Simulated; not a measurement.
Q: Species: Cf3+. Configuration: [Rn] 5f7 7p2 (not the ground configuration). Calculated with a radial shooting solver on a logarithmic mesh with Libxc functionals: scalar-relativistic Kohn-Sham, PBE, spin-unpolarised, spherical densities, point nucleus. Some entries of the table are withheld. Estimate them.

| orbital | occ. | eigenvalue (eV) | <1/r> (bohr^-1) |
|---|---|---|---|
| 1s | 2 | -135885.1 | 139.0 |
| 2s | 2 | -26080.82 | 32.76 |
| 2p | 6 | -21115.63 | 26.21 |
| 3s | 2 | -6752.931 | 11.98 |
| 3p | 6 | -5396.494 | 10.16 |
| 3d | 10 | -4342.600 | 9.354 |
| 4s | 2 | -1819.051 | 5.244 |
| 4p | 6 | -1377.680 | (1) |
| 4d | 10 | -976.4083 | 4.080 |
| 4f | 14 | -565.5614 | 3.742 |
| 5s | 2 | -452.3780 | 2.416 |
| 5p | 6 | -311.6611 | 2.060 |
| 5d | 10 | -175.0903 | (2) |
| 6s | 2 | -99.5389 | 1.062 |
| 6p | 6 | -63.6963 | 0.8532 |
| 5f | 7 | (3) | 1.244 |
| 7p | 2 | -21.3232 | 0.3650 |

A: 
(1) 4p <1/r> (bohr^-1): 4.521
(2) 5d <1/r> (bohr^-1): 1.735
(3) 5f eigenvalue (eV): -49.2213

The run behind this needed 0.2 s (wall time) on one thread (processor not recorded).
